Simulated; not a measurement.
**A geometry optimisation of CH7N2OSc with PBE0-D4/def2-SVP**

The starting geometry of this gas-phase singlet was optimised with GFN2-xTB.

```yaml
atoms:
  - { symbol: C, position_ang: [-0.4787, -1.1884, 2.1637] }
  - { symbol: N, position_ang: [1.2775, 1.4294, 0.5646] }
  - { symbol: N, position_ang: [-0.0309, -1.3267, -1.3386] }
  - { symbol: O, position_ang: [-1.3260, -0.4171, 1.6247] }
  - { symbol: Sc, position_ang: [0.1288, -0.2045, 0.3234] }
  - { symbol: H, position_ang: [-1.3759, 1.8914, -1.6942] }
  - { symbol: H, position_ang: [-0.9671, 1.3412, -1.1710] }
  - { symbol: H, position_ang: [-0.9095, -1.6395, 3.1086] }
  - { symbol: H, position_ang: [1.9077, 1.9031, -0.0812] }
  - { symbol: H, position_ang: [1.4197, 1.9229, 1.4461] }
  - { symbol: H, position_ang: [0.4258, -1.2410, -2.2455] }
  - { symbol: H, position_ang: [-0.5481, -2.2032, -1.4107] }
```

Question: Where would you expect an optimisation with PBE0-D4/def2-SVP to take it?

Answer: A new bond forms, giving a structure with H6 bridging Sc5 and H7, H7 bridging Sc5 and H6, given below by its coordinates. Distances that change by over a tenth: H6–H7 (0.86 → 0.77 Å). Contacts that close: Sc5–H6 (3.28 → 2.40 Å).

The energy falls by 0.59 eV over 22 steps:

| step | E − E(last) (eV) |
| --- | --- |
| 1 | 0.592 |
| 3 | 0.202 |
| 6 | 0.148 |
| 8 | 0.113 |
| 10 | 0.103 |
| 13 | 0.093 |
| 15 | 0.048 |
| 17 | 0.009 |
| 20 | 0.000 |
| 22 | 0.000 |

Final geometry (Å):

| atom | x (Å) | y (Å) | z (Å) |
| --- | --- | --- | --- |
| C | -0.7446 | -1.0377 | 2.0252 |
| N | 1.4375 | 1.3288 | 0.5558 |
| N | 0.1507 | -1.0902 | -1.4322 |
| O | -1.5866 | -0.2235 | 1.5952 |
| Sc | 0.0540 | -0.0439 | 0.2522 |
| H | -1.5278 | 1.4270 | -0.7864 |
| H | -1.3398 | 0.8791 | -1.2983 |
| H | -1.0618 | -1.5983 | 2.9407 |
| H | 2.2320 | 1.5297 | -0.0492 |
| H | 1.5281 | 1.9319 | 1.3713 |
| H | 0.8327 | -0.9700 | -2.1796 |
| H | -0.4511 | -1.8654 | -1.7049 |

No frequencies were run, so the end isn't proven a minimum. Run with an electronic-structure code, 69 s on 2 threads of Arm Neoverse V2, on a shared host.
